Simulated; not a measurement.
The numbers below are computed, except where a source is named.
Ar I, 18 electrons, occupied as [Ne] 3s1.75 3p6 4p0.25 (fractional occupations, a model configuration). Code: a radial shooting solver on a logarithmic mesh with Libxc functionals. Model: scalar-relativistic Kohn-Sham, BLYP, spin-polarised, spherical densities, finite nucleus; open shells are filled with parallel spins first; Fermi nuclear charge, rms radius 3.4274 fm.

Normalised radial functions P(r) = r R(r), r in bohr:

```
   r/bohr * 2p down, o 3p up, + 3p down (the largest magnitude, 1.57, reaches the edge; | marks zero, & curves that meet)
 0.006938                             &
 0.009329                             &
  0.01264                             &
  0.01713                             &*
  0.02322                             &*
  0.03147                             |&*
  0.04265                             |&  *
  0.05781                             | &   *
  0.07834                             |  &      *
   0.1053                             |   &         *
   0.1427                             |     &             *
   0.1935                             |      &                *
   0.2622                             |      &                   *
   0.3553                             |    &                    *
   0.4816                             &                   *
   0.6527                       &     |            *
   0.8846                  &          |     *
    1.189               &             | *
    1.612                &            *
    2.184                    &        *
     2.96                        &    *
    4.012                           & *
    5.438                            &*
    7.369                             &
    9.987                             &
    13.43                             &
     18.2                             &
    24.66                             &
    33.43                             &
```

2p down: eigenvalue -232.85 eV, 0 radial nodes, <r> = 0.377 bohr, 90 % of the charge inside 0.624 bohr. 3p up: eigenvalue -12.507 eV, 1 radial node at r = 0.487 bohr, <r> = 1.63 bohr, 90 % of the charge inside 2.58 bohr. 3p down: eigenvalue -12.247 eV, 1 radial node at r = 0.487 bohr, <r> = 1.64 bohr, 90 % of the charge inside 2.60 bohr.

Run time: the run behind this needed 1.1 s of wall time on one thread (processor not recorded).
